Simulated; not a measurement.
Problem. Lr LXX, configuration [Ar] 3d10 4s2 4p4. All-electron calculation, scalar-relativistic Kohn-Sham, LDA (Slater exchange, VWN5 correlation), spin-polarised, spherical densities, finite nucleus; open shells are filled with parallel spins first (spin-orbit coupling, left out, can overturn this in heavy ions); Fermi nuclear charge, rms radius 5.95 fm (estimated from 0.836 A^(1/3) + 0.57 fm). Program: a radial shooting solver on a logarithmic mesh with Libxc functionals. Some entries of the table are withheld. Estimate them.

orbital,occ.,eigenvalue (eV),r(max) (bohr)
1s up,1,-158184.9,0.006499
1s down,1,-158181.0,0.006499
2s up,1,-34567.07,0.04016
2s down,1,-34564.65,0.04016
2p up,3,-28331.01,0.03563
2p down,3,-28327.88,0.03564
3s up,1,-12157.49,0.1139
3s down,1,-12154.20,0.1139
3p up,3,-10445.09,0.1192
3p down,3,-10441.40,0.1192
3d up,5,-9265.199,0.09760
3d down,5,-9261.844,0.09760
4s up,1,-5915.794,(1)
4s down,1,-5903.547,(2)
4p up,3,(3),0.2572
4p down,1,(4),0.2571

Solution. 
(1) 4s up r(max) (bohr): 0.2407
(2) 4s down r(max) (bohr): 0.2406
(3) 4p up eigenvalue (eV): -5279.284
(4) 4p down eigenvalue (eV): -5266.823

Cost: the run behind this took 0.22 s on one thread (processor not recorded).
